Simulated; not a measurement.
Results of a calculation; reference values are marked as such.
Ac XXV, configuration [Kr] 4d10 4f14 5s2 5p3. Level of theory: Dirac Kohn-Sham, BLYP, spin-unpolarised, spherical densities, point nucleus; open shells fill j = l - 1/2 first (a radial shooting solver on a logarithmic mesh with Libxc functionals).

Spin-orbit splittings of the eigenvalues, e(l+1/2) - e(l-1/2), with zeta = 2 splitting/(2l+1) and mean radii in bohr:

shell  occ.  splitting (eV)  zeta (eV)  <r> j=l-1/2  <r> j=l+1/2
2p        6            3254       2169      0.04831      0.05813
3p        6           744.6      496.4       0.1453       0.1630
3d       10           153.8      61.53       0.1408       0.1461
4p        6               ?          ?       0.3344       0.3692
4d       10           36.25      14.50       0.3662       0.3766
4f       14           9.385      2.681       0.3651       0.3701
5p        3           55.18      36.79       0.6855       0.7402
5d        0           10.10      4.039       0.7829       0.7981

Estimate the 4p splitting.

Answer. 193.3 eV (zeta = 128.9 eV).

Timing: the run behind this took 0.17 s (wall time) on one thread (processor not recorded).
